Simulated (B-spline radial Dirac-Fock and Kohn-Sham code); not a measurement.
# Electron momentum distribution of Ac⁵⁴⁺: Compton profiles

System: Ac⁵⁴⁺, 1s2 2s2 2p6 3s2 3p6 3d10 4s2 4p5.

Model: the impulse approximation on Dirac-Fock orbitals of the configuration average with a finite nucleus. Program: a radial B-spline solver. pz is in atomic units of momentum; subshell profiles are per electron, for a selection of subshells; open shells are spread over both j values by their weights.

```
  pz  J total   J 4s1/2   J 4p1/2   J 4p3/2
   0    1.299     0.102    0.0651    0.0692
0.53    1.295     0.101    0.0651    0.0692
0.74    1.291    0.0989    0.0651    0.0691
   1    1.285    0.0962    0.0651    0.0691
 1.4    1.270    0.0907    0.0649    0.0689
   2    1.240    0.0801    0.0643    0.0680
 2.8    1.185    0.0636    0.0621    0.0651
 3.9    1.088    0.0417    0.0559    0.0571
 5.5   0.9274    0.0211    0.0409    0.0391
 7.6   0.7466    0.0140    0.0204    0.0175
  11   0.5658    0.0119   0.00683   0.00735
  15   0.4058   0.00435   0.00605   0.00632
  21   0.2281   0.00156   0.00246   0.00176
  29   0.1158   0.00111  0.000471  0.000537
  40  0.05358  0.000231  0.000378  0.000442
  56  0.02180  4.98e-05  0.000203  0.000161
```

J(0) = 1.299. The 4p3/2 subshell gives the largest part, 18 %.

Mean momentum ⟨p⟩ by subshell (a.u.): 1s1/2 105, 2s1/2 37.3, 2p1/2 48.5, 2p3/2 39.8, 3s1/2 19.0, 3p1/2 22.5, 3p3/2 20.0, 3d3/2 23.9, 3d5/2 23.1, 4s1/2 11.7, 4p1/2 13.1, 4p3/2 12.2.

Values without a named source are computed, but for edge energies of neutral atoms, which are taken from tables.
